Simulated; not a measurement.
Computed with an electronic-structure code on PBE0-D4/def2-TZVP structures; ΔE is electronic, products minus reactants. CCSD(T)/CBS adds triple-zeta CCSD(T) − MP2 to the extrapolated MP2 energy (def2 sets, frozen cores). This one scheme is used for every species. Double bonds are as drawn, so ΔE can hold a change between cis and trans. Functionals use def2-TZVPP. Each species was taken in one conformer, which may not be the lowest.

Consider the substitution at a C–C bond: `C/C=N\[SiH3]` + NH₃ → `N/C=N/[SiH3]` + CH₄.

`C/C=N\[SiH3]`:

Z-matrix (Å, degrees):
```
C
C 1 1.495
H 1 1.095 2 109.6
H 1 1.095 2 109.6 3 116.4
H 1 1.090 2 112.5 3 -121.8
N 2 1.258 1 128.7 3 121.7
H 2 1.101 1 113.8 3 -58.3
Si 6 1.729 2 132.5 1 0.0
H 8 1.484 6 107.0 2 -121.3
H 8 1.495 6 116.9 2 -0.0
H 8 1.484 6 107.1 2 121.2
```

NH₃:

```xyz
4

N     0.257   -0.107    0.042
H    -0.041    0.466    0.821
H     0.223    0.475   -0.786
H    -0.439   -0.833   -0.077
```

`N/C=N/[SiH3]`:

Z-matrix (Å, degrees):
```
Si
N 1 1.715
H 1 1.487 2 110.0
H 1 1.499 2 112.1 3 -120.6
H 1 1.487 2 110.0 3 118.8
C 2 1.268 1 124.4 3 120.4
N 6 1.349 2 123.3 1 -180.0
H 6 1.102 2 124.3 1 0.0
H 7 1.002 6 121.4 2 -179.7
H 7 1.006 6 119.0 2 -0.2
```

CH₄:

```xyz
5

C     0.000    0.000    0.000
H    -0.486   -0.973    0.063
H    -0.744    0.763   -0.228
H     0.753   -0.020   -0.787
H     0.476    0.231    0.953
```

```tsv
level	ΔE (eV)
BHLYP	-0.59
CCSD/CBS(def2)	-0.45
```

Question: What does CCSD(T)/CBS give? (Estimate.)

Answer: The calculation gave: -0.46 eV. The listed levels differ from it by -0.13, 0.01 eV.

Largest T1 diagnostic among the species: 0.014.

At CCSD(T), def2-SVP lies −0.16 eV from the extrapolated value and def2-TZVPP −0.01 eV. Leaving LDA and LC-ωPBE aside and taking each functional with its dispersion term where it has one, the values, not all of them listed here, spread over 0.09 eV, from r2SCAN-D4 to ωB97M-V. LDA lies −0.08 eV from PBE without D4.

CCSD(T)/CBS has its own doubt, a few kJ/mol and more with outer-core shells, so smaller differences from it don't rank the levels.

Wall-clock times of runs on species here (4 to 11 atoms): PBE0-D4/def2-TZVPP single point (4 runs), 0.25 to 3.1 s each; LC-wPBE/def2-TZVPP single point (3 runs), 0.75 to 3.1 s each; r2SCAN-D4/def2-TZVPP single point (4 runs), 0.6 to 5.5 s each; wB97M-V/def2-TZVPP single point (4 runs), 0.9 to 11 s each; PBE0-D4/def2-TZVP relaxation (4 runs), 0.85 to 97 s each; PBE0-D4/def2-TZVP vibrational analysis (4 runs), 1.7 s to 2.7 min each. They ran on 2 threads of various AMD EPYC and Intel Xeon processors (where recorded). Some hosts were shared with other jobs. The program was a development build.
